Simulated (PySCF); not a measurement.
Energies: M06-2X/def2-TZVP (PySCF, density fitting, integration grid level 3) on PBE0-D3(BJ)/def2-SVP structures. Enthalpies at 298.15 K use unscaled GFN2-xTB harmonic frequencies. These were taken at the GFN2-xTB minima.

**Question.** Rank by C–H bond dissociation enthalpy (kJ/mol), weakest such bond computed, lowest first.
A. `ClC[Si](Cl)(Cl)Cl` (CH2Cl4Si)
B. `O=C[C@@H]1CCCO1` (C5H8O2)
C. tetramethylgermane, `[CH3][Ge]([CH3])([CH3])[CH3]` (C4H12Ge)
D. ethylboronic acid, `CCB(O)O` (C2H7BO2)
E. `C=CCC(=O)OC` (C5H8O2)

**Answer.** B (317), D (382), A (394), E (413), C (423).

Sites or products: tetramethylgermane: `[CH2][Ge]([CH3])([CH3])[CH3]` + H•; `ClC[Si](Cl)(Cl)Cl` (CH2Cl4Si): `Cl[CH][Si](Cl)(Cl)Cl` + H•; ethylboronic acid: `C[CH]B(O)O` + H•; `C=CCC(=O)OC` (C5H8O2): `[CH2]OC(=O)CC=C` + H•; tetrahydrofuran-2-carbaldehyde: `O=C[C]1CCCO1` + H•.

Others at the same level:
| molecule | C–H bond dissociation enthalpy (kJ/mol), weakest such bond computed |
| --- | --- |
| 1-cyclopropylethanol, `C[C@H](O)C1CC1` (C5H10O) | 382 |
| `CCCC(N)=O` (C4H9NO) | 387 |

Run times: 7 timed runs behind this (inputs of 8 to 17 atoms) took 4.6 to 20 min of wall time each (median 12 min), on one thread of various Arm Neoverse and Intel Xeon processors. The hosts were shared with other jobs, which can slow a run.
